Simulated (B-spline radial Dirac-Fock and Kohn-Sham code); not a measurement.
**Characteristic X-ray lines: At⁶⁷⁺**

System: At⁶⁷⁺, [Ne] 3s2 3p6.

Calculated with a radial B-spline solver, using Dirac-Fock energy differences between relaxed states, corrected for Breit and QED terms. A line energy is the difference of two single-hole energies; the list is a selection of electric-dipole transitions between resolved j subshells. The model has no electron correlation.

```
       line  energy (keV)  wavelength (Å)
 Kβ1 (K-M3)        93.247         0.13296
 Kβ3 (K-M2)        92.560         0.13395
 Kα1 (K-L3)        81.687         0.15178
 Kα2 (K-L2)        79.071         0.15680
Lβ3 (L1-M3)        14.835         0.83574
Lβ4 (L1-M2)        14.149         0.87627
 Lη (L2-M1)        13.221         0.93779
 Lℓ (L3-M1)        10.605          1.1691
```
